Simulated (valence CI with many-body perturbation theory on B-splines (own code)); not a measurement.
# Energy levels of Ra⁷³⁺

Level of theory: relativistic CI+MBPT: five valence electrons over a frozen Dirac-Fock core [Ne], radial functions for each j: 11 s, 11 p, 10 d, 8 f, 5 g, 2 h, with the one-electron correlation potential Σ1 (screened to all orders), the two-electron term Σ2, the three-electron term Σ3, Breit, model QED; selected single and double excitations, second order for the rest, scaled by the run's own slope (own B-spline code, finite nucleus).

The last digits are not significant, and no measured levels were compared; by estimate large intervals hold to a few tenths of a per cent, small ones and those within an open d or f shell to about a per cent. Among the levels kept, up to 3300 cm⁻¹ of a level comes from second order outside the variational space, and about a tenth of that is noise between levels of different J, which matters for small intervals.

Levels 1 to 45 of 172, with energies above the lowest level, (3s^2 3p1/2^2 3p3/2) J=3/2. "Leading %" is the weight of the configuration and term that name the level; weights of strongly mixed levels are sums over their largest components and can fall short. In the jj column 3d3/2^4 stands for four electrons in 3d with j = 3/2. Lifetimes count E1, E2, E3, M1 and M2 decay at the calculated energies, and are blank where another channel may lead or the interval is too uncertain; long ones can be off by a factor of two.

```
No.  Configuration  Term    J  E (Ry)  Leading %                      Leading jj  Lifetime
  1        3s2.3p3   2P°  3/2    0.00         49      3s^2 3p1/2^2 3p3/2 (100 %)          
  2     3s2.3p2.3d    2D  3/2   21.13         43      3s^2 3p1/2^2 3d3/2 (100 %)   50.2 ps
  3     3s2.3p2.3d    2D  5/2   35.73         35       3s^2 3p1/2^2 3d5/2 (99 %)   1.56 ps
  4        3s2.3p3   4S°  3/2   59.60         55      3s^2 3p1/2 3p3/2^2 (100 %)    202 ps
  5        3s2.3p3   2D°  5/2   60.62         99       3s^2 3p1/2 3p3/2^2 (99 %)    329 ps
  6        3s2.3p3   2P°  1/2   62.06         99       3s^2 3p1/2 3p3/2^2 (99 %)    345 ps
  7         3s.3p4    4P  5/2   76.71         65       3s 3p1/2^2 3p3/2^2 (94 %)    679 fs
  8         3s.3p4    2P  3/2   79.10         29       3s 3p1/2^2 3p3/2^2 (56 %)    365 fs
  9         3s.3p4    2S  1/2   79.55         52       3s 3p1/2^2 3p3/2^2 (80 %)    380 fs
 10     3s2.3p2.3d    4F  5/2   80.41         47   3s^2 3p1/2 3p3/2 3d3/2 (98 %)   62.2 ps
 11     3s2.3p2.3d    4D  1/2   80.77         77   3s^2 3p1/2 3p3/2 3d3/2 (97 %)   42.5 ps
 12     3s2.3p2.3d    4F  3/2   80.87         28   3s^2 3p1/2 3p3/2 3d3/2 (86 %)    688 fs
 13     3s2.3p2.3d    2G  7/2   81.50         56   3s^2 3p1/2 3p3/2 3d3/2 (99 %)    281 ps
 14     3s2.3p2.3d    2D  5/2   84.36         37   3s^2 3p1/2 3p3/2 3d3/2 (95 %)   74.3 fs
 15     3s2.3p2.3d    2P  1/2   85.51         34   3s^2 3p1/2 3p3/2 3d3/2 (84 %)   51.9 fs
 16     3s2.3p2.3d    2D  3/2   85.75         25   3s^2 3p1/2 3p3/2 3d3/2 (70 %)   34.9 fs
 17     3s2.3p2.3d    4D  7/2   93.75         48  3s^2 3p1/2 3p3/2 3d5/2 (100 %)    189 ps
 18     3s2.3p2.3d    2G  9/2   94.89         64  3s^2 3p1/2 3p3/2 3d5/2 (100 %)   6.96 ns
 19     3s2.3p2.3d    2P  3/2   95.01         47   3s^2 3p1/2 3p3/2 3d5/2 (99 %)   1.78 ps
 20     3s2.3p2.3d    2F  5/2   95.32         40   3s^2 3p1/2 3p3/2 3d5/2 (99 %)   2.18 ps
 21     3s2.3p2.3d    2D  5/2   96.88         40   3s^2 3p1/2 3p3/2 3d5/2 (97 %)    654 fs
 22     3s2.3p2.3d    2F  7/2   97.17         67   3s^2 3p1/2 3p3/2 3d5/2 (99 %)    860 fs
 23      3s.3p3.3d   4D°  5/2   97.52         29   3s 3p1/2^2 3p3/2 3d3/2 (97 %)   11.1 ps
 24      3s.3p3.3d   4D°  3/2   97.69         28   3s 3p1/2^2 3p3/2 3d3/2 (97 %)   3.04 ps
 25      3s.3p3.3d   4P°  1/2   97.95         47   3s 3p1/2^2 3p3/2 3d3/2 (98 %)   10.7 ps
 26     3s2.3p2.3d    2D  3/2   97.97         60   3s^2 3p1/2 3p3/2 3d5/2 (99 %)   1.18 ps
 27     3s2.3p2.3d    2P  1/2   98.27         55   3s^2 3p1/2 3p3/2 3d5/2 (98 %)    870 fs
 28      3s.3p3.3d   2F°  7/2   98.56         26   3s 3p1/2^2 3p3/2 3d3/2 (97 %)   9.96 ps
 29      3s.3p3.3d   2D°  3/2  100.10         20   3s 3p1/2^2 3p3/2 3d3/2 (82 %)    408 fs
 30     3s2.3p.3d2   4G°  5/2  100.78         20   3s 3p1/2^2 3p3/2 3d3/2 (60 %)    313 fs
 31      3s.3p3.3d   4D°  1/2  101.39         39   3s 3p1/2^2 3p3/2 3d3/2 (84 %)    185 fs
 32     3s2.3p.3d2   4G°  5/2  103.17         31       3s^2 3p1/2 3d3/2^2 (60 %)   81.7 fs
 33     3s2.3p.3d2   2P°  1/2  107.02         40       3s^2 3p1/2 3d3/2^2 (84 %)   54.8 fs
 34     3s2.3p.3d2   2D°  3/2  107.43         35       3s^2 3p1/2 3d3/2^2 (82 %)   34.5 fs
 35      3s.3p3.3d   4F°  9/2  110.81         51   3s 3p1/2^2 3p3/2 3d5/2 (99 %)   15.6 ps
 36      3s.3p3.3d   4D°  5/2  112.43         29   3s 3p1/2^2 3p3/2 3d5/2 (97 %)    695 fs
 37      3s.3p3.3d   4D°  7/2  113.04         33   3s 3p1/2^2 3p3/2 3d5/2 (94 %)   1.07 ps
 38      3s.3p3.3d   2D°  3/2  113.41         35   3s 3p1/2^2 3p3/2 3d5/2 (93 %)    700 fs
 39      3s.3p3.3d   2F°  7/2  114.45         26   3s 3p1/2^2 3p3/2 3d5/2 (84 %)    214 fs
 40      3s.3p3.3d   2P°  1/2  115.49         47   3s 3p1/2^2 3p3/2 3d5/2 (96 %)   1.16 ps
 41      3s.3p3.3d   2D°  5/2  115.67         16   3s 3p1/2^2 3p3/2 3d5/2 (68 %)    391 fs
 42      3s.3p3.3d   2P°  3/2  115.94         26   3s 3p1/2^2 3p3/2 3d5/2 (81 %)    265 fs
 43     3s2.3p.3d2   4G°  7/2  116.36         51   3s^2 3p1/2 3d3/2 3d5/2 (96 %)    983 fs
 44     3s2.3p.3d2   2D°  5/2  116.77         23   3s^2 3p1/2 3d3/2 3d5/2 (89 %)    623 fs
 45     3s2.3p.3d2   4D°  3/2  117.29         42   3s^2 3p1/2 3d3/2 3d5/2 (97 %)    901 fs
```

The ionisation energy to 3s2.3p2 3P_0 of the next ion comes out as 9198.3 eV (NIST: 9200 ± 90 eV (theoretical)). All 172 levels together are meant to be complete up to 186.97 Ry.

Timing: the calculation behind this took 2.3 min of wall time on one thread of Intel Xeon Platinum 8559C (Emerald Rapids). The host was shared with other jobs.
